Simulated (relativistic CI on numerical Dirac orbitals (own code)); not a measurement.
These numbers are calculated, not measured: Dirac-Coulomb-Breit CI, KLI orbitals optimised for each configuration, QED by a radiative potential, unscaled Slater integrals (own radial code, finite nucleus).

Configurations in the expansion (outside the closed core [Kr]): 4d¹⁰4f¹⁴5s, 4d¹⁰4f¹⁴5p, 4d¹⁰4f¹³5s², 4d¹⁰4f¹⁴5d, 4d¹⁰4f¹³5s5p, 4d¹⁰4f¹⁴5f, 4d¹⁰4f¹⁴5g, 4d¹⁰4f¹³5s5d, 4d¹⁰4f¹⁴6s, 4d¹⁰4f¹⁴6p, 4d⁹4f¹⁴5s², 4d¹⁰4f¹³5s5f, 4d¹⁰4f¹³5s6s, 4d¹⁰4f¹⁴6d, 4d¹⁰4f¹³5s6p, 4d⁹4f¹⁴5s5p, 4d¹⁰4f¹⁴6f, 4d¹⁰4f¹⁴7s. Double excitations out of closed p, d and f shells are left out; levels of such configurations are missing from the list, as are those of other unlisted configurations, and high levels can miss mixing partners.

At this charge energies of transitions that change n are usually good to better than 1 %, and those within a shell (Δn = 0) to a few per cent.

Outline of the computed level scheme of Ra XXVIII. Lowest level of each configuration: 4d¹⁰4f¹⁴5s ²S1/2 at 0.000 eV; 4d¹⁰4f¹⁴5p ²P°1/2 at 59.997 eV; 4d¹⁰4f¹³5s² ²F°7/2 at 102.838 eV; 4d¹⁰4f¹³5s5p ⁴D7/2 at 154.827 eV; 4d¹⁰4f¹⁴5d ²D3/2 at 207.535 eV; 4d¹⁰4f¹³5s5d ⁴P°5/2 at 305.921 eV.

Some strong electric-dipole decays among the lowest 45 levels: 4d¹⁰4f¹³5s5d ⁴H°11/2 → 4d¹⁰4f¹³5s5p ⁴G9/2 (5.6e+11 s⁻¹); 4d¹⁰4f¹⁴5d ²D3/2 → 4d¹⁰4f¹⁴5p ²P°1/2 (5.6e+11 s⁻¹); 4d¹⁰4f¹³5s5d ²P°3/2 → 4d¹⁰4f¹³5s5p ²D5/2 (5.2e+11 s⁻¹); 4d¹⁰4f¹³5s5d ⁴H°7/2 → 4d¹⁰4f¹³5s5p ⁴G5/2 (4.7e+11 s⁻¹); 4d¹⁰4f¹³5s5p ²F5/2 → 4d¹⁰4f¹³5s² ²F°5/2 (4.3e+11 s⁻¹); 4d¹⁰4f¹³5s5p ²F7/2 → 4d¹⁰4f¹³5s² ²F°7/2 (4.3e+11 s⁻¹); 4d¹⁰4f¹³5s5d ⁴F°5/2 → 4d¹⁰4f¹³5s5p ²D5/2 (4.3e+11 s⁻¹); 4d¹⁰4f¹³5s5d ⁴F°7/2 → 4d¹⁰4f¹³5s5p ⁴D7/2 (4.0e+11 s⁻¹).

LS names give the leading component of a level, which can be under half, so a name can repeat, a term be missing and a line seem to break the LS rules.

Time and hardware: the run behind this needed 1.5 s of wall time on one thread of AMD EPYC 7B13 (Zen 3). The host was shared, so the time is rough.
